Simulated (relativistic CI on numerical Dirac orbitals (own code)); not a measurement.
## Electric-dipole transitions in Ts XLIX

These numbers are calculated, not measured: Dirac-Coulomb-Breit CI, KLI orbitals optimised for each configuration, a model potential for QED, unscaled Slater integrals (own radial code, finite nucleus).

CI space (outside the closed core [Kr] 4d10 4f14): 5s²5p⁶5d, 5s²5p⁶5f, 5s²5p⁵5d², 5s²5p⁶5g, 5s²5p⁶6s, 5s²5p⁵5d5f, 5s5p⁶5d², 5s²5p⁵5d5g, 5s²5p⁶6p, 5s5p⁶5d5f, 5s²5p⁵5d6s, 5s²5p⁶6d, 5p⁶5d³, 5p⁵5d⁴, 5p⁵5d³5f. Double excitations out of closed p, d and f shells are left out; levels of such configurations are missing from the list, as are those of other unlisted configurations, and high levels can miss mixing partners. These lack a partner that the ground configuration has and come out too high: 5s²5p⁵5d5g, 5s²5p⁵5d6s.

```
λ vac (Å)                   Lower                    Upper   A (s⁻¹)        gf  Branching (%)
   21.006      5s²5p⁶5d ²D5/2 [2]  5s²5p⁵5d6s ²D°5/2 [137]  6.95e+12  2.76e+00          100.0
   21.119      5s²5p⁶5d ²D3/2 [1]  5s²5p⁵5d6s ²D°3/2 [121]  9.49e+12  2.54e+00          100.0
   21.136      5s²5p⁶5d ²D3/2 [1]  5s²5p⁵5d6s ²F°5/2 [120]  7.30e+12  2.93e+00           99.8
   21.251      5s²5p⁶5d ²D5/2 [2]  5s²5p⁵5d6s ²F°7/2 [133]  6.08e+12  3.29e+00          100.0
   22.319      5s²5p⁶5d ²D3/2 [1]   5s²5p⁵5d² ²D°3/2 [102]  2.00e+13  5.98e+00           99.9
   22.400      5s²5p⁶5d ²D5/2 [2]   5s²5p⁵5d² ²P°3/2 [129]  1.37e+13  4.13e+00           99.8
   22.437      5s²5p⁶5d ²D5/2 [2]   5s²5p⁵5d² ²F°7/2 [128]  1.33e+13  8.02e+00          100.0
   22.442      5s²5p⁶5d ²D3/2 [1]    5s²5p⁵5d² ²P°1/2 [98]  1.00e+13  1.51e+00          100.0
   22.526      5s²5p⁶5d ²D5/2 [2]   5s²5p⁵5d² ²D°5/2 [127]  1.36e+13  6.19e+00          100.0
   23.120      5s²5p⁶5d ²D3/2 [1]    5s²5p⁵5d² ⁴G°5/2 [83]  3.68e+12  1.77e+00           99.9
   25.235    5s²5p⁵5d² ⁴D°3/2 [3]     5s5p⁶5d² ⁴F3/2 [144]  5.66e+12  2.16e+00           38.0
   25.235    5s²5p⁵5d² ⁴F°5/2 [5]     5s5p⁶5d² ⁴F5/2 [145]  3.93e+12  2.25e+00           28.8
   25.236  5s²5p⁵5d² ²H°11/2 [13]     5s5p⁶5d² ²G9/2 [178]  7.15e+12  6.83e+00           54.6
   25.291    5s²5p⁵5d² ²G°7/2 [6]     5s5p⁶5d² ⁴F5/2 [145]  8.30e+12  4.78e+00           60.8
   25.324   5s²5p⁵5d² ⁴F°7/2 [10]     5s5p⁶5d² ⁴F5/2 [167]  5.74e+12  3.31e+00           41.0
   25.350    5s²5p⁵5d² ⁴G°9/2 [9]     5s5p⁶5d² ⁴F7/2 [163]  7.29e+12  5.62e+00           53.9
   41.354      5s²5p⁶5d ²D3/2 [1]     5s²5p⁶5f ²F°5/2 [28]  5.11e+12  7.87e+00           99.7
   41.470    5s²5p⁵5d² ⁴F°5/2 [5]    5s²5p⁵5d5f ⁴G7/2 [48]  2.48e+12  5.12e+00           71.7
   41.550    5s²5p⁵5d² ⁴D°3/2 [3]    5s²5p⁵5d5f ⁴F5/2 [45]  2.40e+12  3.73e+00           71.4
   41.675    5s²5p⁵5d² ²G°7/2 [6]    5s²5p⁵5d5f ²H9/2 [47]  3.58e+12  9.31e+00           96.6
   41.997    5s²5p⁵5d² ⁴D°1/2 [4]    5s²5p⁵5d5f ⁴F3/2 [44]  2.78e+12  2.94e+00           83.7
   42.065   5s²5p⁵5d² ²G°9/2 [19]   5s²5p⁵5d5f ²H11/2 [90]  2.61e+12  8.31e+00           90.1
   42.135  5s²5p⁵5d² ²H°11/2 [13]   5s²5p⁵5d5f ²I13/2 [79]  3.33e+12  1.24e+01           97.8
   42.205    5s²5p⁵5d² ²P°3/2 [7]    5s²5p⁵5d5f ²P3/2 [51]  2.34e+12  2.50e+00           91.7
   42.225    5s²5p⁵5d² ²P°3/2 [7]    5s²5p⁵5d5f ²D5/2 [50]  2.21e+12  3.55e+00           80.8
   42.248    5s²5p⁵5d² ⁴G°9/2 [9]   5s²5p⁵5d5f ²H11/2 [71]  2.15e+12  6.89e+00           80.1
   42.300   5s²5p⁵5d² ⁴P°5/2 [12]    5s²5p⁵5d5f ²G7/2 [75]  1.61e+12  3.45e+00           60.1
   42.400   5s²5p⁵5d² ²G°7/2 [14]    5s²5p⁵5d5f ²H9/2 [77]  2.12e+12  5.72e+00           83.2
   42.401   5s²5p⁵5d² ⁴F°7/2 [10]    5s²5p⁵5d5f ⁴G9/2 [70]  1.13e+12  3.05e+00           47.9
   42.915    5s²5p⁵5d² ²G°7/2 [6]    5s²5p⁵5d5f ²F7/2 [43]  1.04e+12  2.29e+00           67.7
   46.425    5s²5p⁶5f ²F°5/2 [28]   5s²5p⁵5d5f ²G7/2 [111]  5.93e+12  1.53e+01           93.1
   46.463      5s²5p⁶5d ²D5/2 [2]    5s²5p⁵5d² ²D°5/2 [33]  4.08e+12  7.91e+00           99.1
   46.601      5s²5p⁶5d ²D3/2 [1]    5s²5p⁵5d² ²P°1/2 [22]  3.24e+12  2.11e+00          100.0
   46.881      5s²5p⁶5d ²D5/2 [2]     5s²5p⁶5f ²F°7/2 [32]  3.29e+12  8.67e+00          100.0
   47.005      5s²5p⁶5d ²D5/2 [2]    5s²5p⁵5d² ²P°3/2 [31]  2.92e+12  3.86e+00           99.8
   47.097   5s²5p⁵5d² ⁴F°9/2 [26]  5s²5p⁵5d5f ²H11/2 [105]  2.93e+12  1.17e+01           82.9
   47.205  5s²5p⁵5d² ⁴G°11/2 [23]   5s²5p⁵5d5f ⁴H13/2 [99]  3.07e+12  1.44e+01           90.7
   47.491      5s²5p⁶5d ²D3/2 [1]    5s²5p⁵5d² ²D°3/2 [21]  2.90e+12  3.92e+00           99.8
   48.268   5s²5p⁵5d² ²F°7/2 [29]   5s²5p⁵5d5f ²G9/2 [106]  1.85e+12  6.47e+00           80.6
   48.414    5s²5p⁶5f ²F°7/2 [32]   5s²5p⁵5d5f ²G9/2 [114]  5.21e+12  1.83e+01           95.0
   48.516      5s²5p⁶5d ²D3/2 [1]    5s²5p⁵5d² ²F°5/2 [20]  1.18e+12  2.50e+00           98.5
   49.006    5s²5p⁵5d² ⁴D°5/2 [8]    5s²5p⁵5d5f ²G7/2 [49]  1.05e+12  3.01e+00           59.0
   49.127    5s²5p⁵5d² ⁴G°9/2 [9]   5s²5p⁵5d5f ²H11/2 [52]  1.09e+12  4.75e+00           84.6
   49.173   5s²5p⁵5d² ⁴F°7/2 [10]    5s²5p⁵5d5f ⁴F9/2 [53]  1.05e+12  3.80e+00           72.1
   49.644  5s²5p⁵5d² ²H°11/2 [13]   5s²5p⁵5d5f ⁴I13/2 [54]  7.30e+11  3.77e+00           99.9
```

Terms are leading LS components. Brackets give the number of a level in order of energy, since labels repeat. The list gives strong lines, with weight on those to low levels, without lines whose two gauges differ by over a factor of 2.5, among the lowest 200 of 1745 levels, so that lines to higher ones, which can be the strongest, are missing. Levels whose partners in the same complex of configurations lie outside the list can be far off, and so can their lines. Rates are taken at the computed energies, electric ones in the length gauge.

At this charge energies of transitions that change n are usually good to better than 1 %, and those within a shell (Δn = 0) to a few per cent.

LS names give the leading component of a level, which can be under half, so a name can repeat, a term be missing and a line seem to break the LS rules.

The calculation behind this needed 3 s (wall time) on one thread of Arm Neoverse N1. The host was shared, so the time is rough.
